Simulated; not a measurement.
Isolated molecules relaxed with PBE0-D4/def2-TZVP; ΔE leaves out vibrations. CBS: MP2 limit from def2 TZ/QZ plus the TZ coupled-cluster correction, frozen cores. This one scheme is used for every species. Functionals use def2-TZVPP. B3LYP here is the variant with VWN-RPA as its local correlation; programs differ in this. HSE06 is defined as in plane-wave codes. Scalar relativity is left out up to krypton. Each species was taken in one conformer, which may not be the lowest.

Reaction (ligand exchange at the Si–C bond): `F[CH]([SiH3])[ZnH]` + `O[Si]F` → `F[Si]O[SiH3]` + `F[CH2][ZnH]`

```json
{"level": "PBE-D4", "ΔE (kcal/mol)": "-21.0", "difference from CCSD(T)/CBS": "3.9"}
{"level": "BLYP-D4", "ΔE (kcal/mol)": "-24.2", "difference from CCSD(T)/CBS": "0.7"}
{"level": "r2SCAN-D4", "ΔE (kcal/mol)": "-23.8", "difference from CCSD(T)/CBS": "1.1"}
{"level": "B97M-V", "ΔE (kcal/mol)": "-24.8", "difference from CCSD(T)/CBS": "0.1"}
{"level": "PBE0-D4", "ΔE (kcal/mol)": "-22.7", "difference from CCSD(T)/CBS": "2.2"}
{"level": "B3LYP-D4", "ΔE (kcal/mol)": "-25.4", "difference from CCSD(T)/CBS": "-0.5"}
{"level": "r2SCANh-D4", "ΔE (kcal/mol)": "-24.2", "difference from CCSD(T)/CBS": "0.7"}
{"level": "r2SCAN0-D4", "ΔE (kcal/mol)": "-24.7", "difference from CCSD(T)/CBS": "0.2"}
{"level": "HSE06-D4", "ΔE (kcal/mol)": "-22.7", "difference from CCSD(T)/CBS": "2.2"}
{"level": "BHLYP-D4", "ΔE (kcal/mol)": "-27.6", "difference from CCSD(T)/CBS": "-2.7"}
{"level": "ωB97X-V", "ΔE (kcal/mol)": "-24.7", "difference from CCSD(T)/CBS": "0.2"}
{"level": "ωB97M-V", "ΔE (kcal/mol)": "-24.4", "difference from CCSD(T)/CBS": "0.5"}
{"level": "B2PLYP", "ΔE (kcal/mol)": "-26.0", "difference from CCSD(T)/CBS": "-1.1"}
{"level": "PBE-QIDH", "ΔE (kcal/mol)": "-24.7", "difference from CCSD(T)/CBS": "0.2"}
{"level": "PBE", "ΔE (kcal/mol)": "-21.2", "difference from CCSD(T)/CBS": "3.7"}
{"level": "revPBE", "ΔE (kcal/mol)": "-21.5", "difference from CCSD(T)/CBS": "3.4"}
{"level": "BLYP", "ΔE (kcal/mol)": "-24.6", "difference from CCSD(T)/CBS": "0.3"}
{"level": "r2SCAN", "ΔE (kcal/mol)": "-23.9", "difference from CCSD(T)/CBS": "1.0"}
{"level": "B3LYP", "ΔE (kcal/mol)": "-25.8", "difference from CCSD(T)/CBS": "-0.9"}
{"level": "r2SCANh", "ΔE (kcal/mol)": "-24.3", "difference from CCSD(T)/CBS": "0.6"}
{"level": "r2SCAN0", "ΔE (kcal/mol)": "-24.8", "difference from CCSD(T)/CBS": "0.1"}
{"level": "HSE06", "ΔE (kcal/mol)": "-22.8", "difference from CCSD(T)/CBS": "2.1"}
{"level": "BHLYP", "ΔE (kcal/mol)": "-27.8", "difference from CCSD(T)/CBS": "-2.9"}
{"level": "CAM-B3LYP", "ΔE (kcal/mol)": "-26.3", "difference from CCSD(T)/CBS": "-1.4"}
{"level": "LC-ωPBE", "ΔE (kcal/mol)": "-23.8", "difference from CCSD(T)/CBS": "1.1"}
{"level": "RPA@PBE/def2-TZVPP", "ΔE (kcal/mol)": "-25.2", "difference from CCSD(T)/CBS": "-0.3"}
{"level": "HF/def2-SVP", "ΔE (kcal/mol)": "-28.9", "difference from CCSD(T)/CBS": "-4.0"}
{"level": "MP2/def2-SVP", "ΔE (kcal/mol)": "-24.0", "difference from CCSD(T)/CBS": "0.9"}
{"level": "CCSD/def2-SVP", "ΔE (kcal/mol)": "-24.3", "difference from CCSD(T)/CBS": "0.6"}
{"level": "CCSD(T)/def2-SVP", "ΔE (kcal/mol)": "-23.5", "difference from CCSD(T)/CBS": "1.4"}
{"level": "HF/def2-TZVPP", "ΔE (kcal/mol)": "-31.0", "difference from CCSD(T)/CBS": "-6.1"}
{"level": "MP2/def2-TZVPP", "ΔE (kcal/mol)": "-25.8", "difference from CCSD(T)/CBS": "-0.9"}
{"level": "SCS-MP2/def2-TZVPP", "ΔE (kcal/mol)": "-26.9", "difference from CCSD(T)/CBS": "-2.0"}
{"level": "CCSD/def2-TZVPP", "ΔE (kcal/mol)": "-26.1", "difference from CCSD(T)/CBS": "-1.2"}
{"level": "CCSD(T)/def2-TZVPP", "ΔE (kcal/mol)": "-25.2", "difference from CCSD(T)/CBS": "-0.3"}
{"level": "HF/def2-QZVPP", "ΔE (kcal/mol)": "-31.5", "difference from CCSD(T)/CBS": "-6.6"}
{"level": "MP2/def2-QZVPP", "ΔE (kcal/mol)": "-25.8", "difference from CCSD(T)/CBS": "-0.9"}
{"level": "HF/CBS(def2)", "ΔE (kcal/mol)": "-31.6", "difference from CCSD(T)/CBS": "-6.7"}
{"level": "MP2/CBS(def2)", "ΔE (kcal/mol)": "-25.5", "difference from CCSD(T)/CBS": "-0.6"}
{"level": "CCSD/CBS(def2)", "ΔE (kcal/mol)": "-25.8", "difference from CCSD(T)/CBS": "-0.9"}
{"level": "CCSD(T)/CBS", "ΔE (kcal/mol)": "-24.9", "difference from CCSD(T)/CBS": "0"}
```

Largest T1 diagnostic among the species: 0.015.

From r2SCAN to r2SCAN0 (25 % exact exchange), in def2-TZVPP and without D4, ΔE moves by −0.9 kcal/mol. Leaving LDA and LC-ωPBE aside and taking each functional with its dispersion term where it has one, the values, not all of them listed here, spread over 6.7 kcal/mol, from BHLYP-D4 to revPBE-D4. LDA lies +1.0 kcal/mol from PBE without D4. At CCSD(T), def2-SVP lies +1.4 kcal/mol from the extrapolated value and def2-TZVPP −0.3 kcal/mol.

Wall-clock times of runs on species here (4 to 9 atoms): CCSD(T)/def2-SVP single point (2 runs), 0.71 to 2.8 s each on 2 threads; LC-wPBE/def2-TZVPP single point (3 runs), 0.9 to 4.5 s each on 2 to 4 threads; B3LYP-D4/def2-TZVPP single point (4 runs), 1.1 to 4.4 s each on 2 to 4 threads; r2SCANh-D4/def2-TZVPP single point (4 runs), 1.5 to 8.5 s each on 2 to 4 threads; wB97M-V/def2-TZVPP single point (4 runs), 2.8 to 11 s each on 2 to 4 threads; PBE0-D4/def2-TZVP vibrational analysis (4 runs), 25 s to 2.2 min each on 2 to 4 threads. They ran on Arm Neoverse V2 or Intel Xeon Platinum 8175M (where recorded). Some hosts were shared, so the times are rough. The program was a development build.
